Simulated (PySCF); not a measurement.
Isomers of C5H14O2Si, mass 134.076 u with the commonest isotopes. Theory: PBE0/pcSseg-1 in PySCF (dipole) on a GFN2-xTB geometry, gas phase. One conformer each, none proved a minimum here; rigid rotors.

**Question.** Order these by out-of-plane moment Σ m c² = (Ia + Ib − Ic)/2, largest first.
A. `[CH3:1][CH2:2][Si:3]([CH3:4])([O:5][CH3:6])[O:7][CH3:8]` with C1–C2–Si3–C4 -178°, C2–Si3–O5–C6 -171°, C2–Si3–O7–C8 -63°
B. `[CH3:1][CH2:2][CH2:3][Si:4]([OH:5])([OH:6])[CH2:7][CH3:8]` with C1–C2–C3–Si4 -178°, C2–C3–Si4–O5 67°, C3–Si4–O5–H -147°, C3–Si4–O6–H -63°, C3–Si4–C7–C8 -61°
C. `[CH3:1][CH2:2][O:3][SiH2:4][O:5][CH:6]([CH3:7])[CH3:8]` with C1–C2–O3–Si4 -168°, C2–O3–Si4–O5 52°, O3–Si4–O5–C6 -179°, Si4–O5–C6–C7 177°

**Answer.** A (117.70 u·Å²), B (70.30 u·Å²), C (26.83 u·Å²).

**Question.** Order these by radius of gyration √(Σ m r²/M), smallest first.
A. `[CH3:1][CH2:2][Si:3]([CH3:4])([O:5][CH3:6])[O:7][CH3:8]` with C1–C2–Si3–C4 -178°, C2–Si3–O5–C6 -171°, C2–Si3–O7–C8 -63°
B. `[CH3:1][CH2:2][CH2:3][Si:4]([OH:5])([OH:6])[CH2:7][CH3:8]` with C1–C2–C3–Si4 -178°, C2–C3–Si4–O5 67°, C3–Si4–O5–H -147°, C3–Si4–O6–H -63°, C3–Si4–C7–C8 -61°
C. `[CH3:1][CH2:2][O:3][SiH2:4][O:5][CH:6]([CH3:7])[CH3:8]` with C1–C2–O3–Si4 -168°, C2–O3–Si4–O5 52°, O3–Si4–O5–C6 -179°, Si4–O5–C6–C7 177°

**Answer.** A (2.043 Å), B (2.256 Å), C (2.429 Å).

**Question.** Order these by rotational constant C, smallest first.
A. `[CH3:1][CH2:2][CH2:3][Si:4]([OH:5])([OH:6])[CH2:7][CH3:8]` with C1–C2–C3–Si4 -178°, C2–C3–Si4–O5 67°, C3–Si4–O5–H -147°, C3–Si4–O6–H -63°, C3–Si4–C7–C8 -61°
B. `[CH3:1][CH2:2][O:3][SiH2:4][O:5][CH:6]([CH3:7])[CH3:8]` with C1–C2–O3–Si4 -168°, C2–O3–Si4–O5 52°, O3–Si4–O5–C6 -179°, Si4–O5–C6–C7 177°
C. `[CH3:1][CH2:2][Si:3]([CH3:4])([O:5][CH3:6])[O:7][CH3:8]` with C1–C2–Si3–C4 -178°, C2–Si3–O5–C6 -171°, C2–Si3–O7–C8 -63°

**Answer.** B (661.5 MHz), A (825.7 MHz), C (1144 MHz).

| SMILES | point group | Ia (u·Å²) | Ib (u·Å²) | Ic (u·Å²) | κ | μa (D) | μb (D) | μc (D) |
| --- | --- | --- | --- | --- | --- | --- | --- | --- |
| CCC[Si](O)(O)CC | C1 | 223.48 | 529.20 | 612.08 | -0.82 | 0.46 | 0.27 | 1.51 |
| CCO[SiH2]OC(C)C | C1 | 147.52 | 670.11 | 763.96 | -0.93 | 1.16 | 0.75 | 0.82 |
| CC[Si](C)(OC)OC | C1 | 320.53 | 356.74 | 441.86 | 0.26 | 0.10 | 1.43 | 0.44 |

Timing: 3 timed runs behind this (PBE0/pcSseg-1 NMR shielding; inputs of 22 atoms) took 29 to 84 s of wall time each, on one thread of various Arm Neoverse and Intel Xeon processors. The hosts were shared, so the times are rough.
